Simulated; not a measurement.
Species: Dy. Configuration: [Xe] 4f10 6s2 (the NIST ground configuration). Method: Dirac Kohn-Sham, PBE, spin-unpolarised, spherical densities, finite nucleus; open shells fill j = l - 1/2 first; Fermi nuclear charge, rms radius 5.2218 fm; computed with a radial shooting solver on a logarithmic mesh with Libxc functionals.

Unscreened Slater integrals over Kohn-Sham orbitals (cm^-1). Large and small components are both included.

integral          value
F0(4f7/2,4f7/2)  235020
F2(4f7/2,4f7/2)  107600
F4(4f7/2,4f7/2)   66787
F6(4f7/2,4f7/2)   47853
F0(4f7/2,4f5/2)  237530
F2(4f7/2,4f5/2)  108950
F4(4f7/2,4f5/2)   67658
G2(4f7/2,4f5/2)  108700
G4(4f7/2,4f5/2)   67507
G6(4f7/2,4f5/2)   48380
F0(4f7/2,6s1/2)   62980
G3(4f7/2,6s1/2)  2210.5
F0(4f7/2,5p3/2)  149190
F2(4f7/2,5p3/2)   50913
G2(4f7/2,5p3/2)   28276
G4(4f7/2,5p3/2)   21236
F0(4f5/2,4f5/2)  240100
F2(4f5/2,4f5/2)  110350
F4(4f5/2,4f5/2)   68564
F0(4f5/2,6s1/2)   63066
G3(4f5/2,6s1/2)  2091.6
F0(4f5/2,5p3/2)  149960
F2(4f5/2,5p3/2)   50563
G2(4f5/2,5p3/2)   27543
G4(4f5/2,5p3/2)   20784
F0(6s1/2,6s1/2)   48161
F0(6s1/2,5p3/2)   60688
G1(6s1/2,5p3/2)  4440.1
F0(5p3/2,5p3/2)  125160
F2(5p3/2,5p3/2)   66951

Timing: the run behind this took 0.18 s (wall time) on one thread (processor not recorded).
